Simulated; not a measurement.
Values are calculated unless marked as measured or tabulated.
Neutral meitnerium inside a hard spherical wall (all orbitals vanish at R), configuration held at [Rn] 5f14 6d7 7s2 and not refilled when levels cross. Code: a radial shooting solver on a logarithmic mesh with Libxc functionals. Model: scalar-relativistic Kohn-Sham, r2SCAN, spin-unpolarised, spherical densities, finite nucleus; meta-GGA in the generalised Kohn-Sham scheme; Fermi nuclear charge, rms radius 6.02 fm (estimated from 0.836 A^(1/3) + 0.57 fm). Eigenvalues in eV, with the zero of energy where the potential of the charges vanishes at infinity; a dash marks a level that is unbound or too diffuse for the functional's potential to be trusted. A positive occupied level is held by the wall or, in an anion where self-interaction has pushed it up, behind a barrier. The pressure on the wall is -dE/dV.

| R (bohr) | E (hartree) | kinetic (hartree) | e(6p) | e(5f) | e(7s) | e(6d) | e(7p, empty) | e(7d, empty) | pressure (GPa) |
|---|---|---|---|---|---|---|---|---|---|
| free | -43594.8718 | 56391.731 | -51.892 | -50.869 | -8.361 | -6.056 | - | - | 0 |
| 15 | -43594.8718 | 56391.731 | -51.892 | -50.869 | -8.361 | -6.056 | -0.657 | 1.737 | < 0.0001 |
| 8 | -43594.8706 | 56391.746 | -51.820 | -50.796 | -8.305 | -5.993 | -0.176 | 5.786 | 0.0648 |
| 5 | -43594.7666 | 56392.492 | -49.663 | -48.514 | -6.322 | -4.078 | 4.534 | 18.715 | 14.9 |
| 3.5 | -43593.7441 | 56397.690 | -41.357 | -39.178 | 4.596 | 4.244 | 23.697 | 52.530 | 361 |
| 3 | -43592.1638 | 56404.846 | -34.235 | -30.825 | 17.534 | 12.638 | 44.306 | 83.025 | 1280 |
| 2.5 | -43587.6878 | 56424.195 | -20.567 | -15.088 | 48.059 | 30.521 | 89.060 | 142.82 | 5570 |
| 1.5 | -43505.9697 | 56731.955 | 125.14 | 105.70 | 401.02 | 225.41 | 525.28 | 646.72 | 284000 |

Run times: 8 timed runs behind this took 0.21 to 0.24 s of wall time each (median 0.22 s), on one thread (processor not recorded).
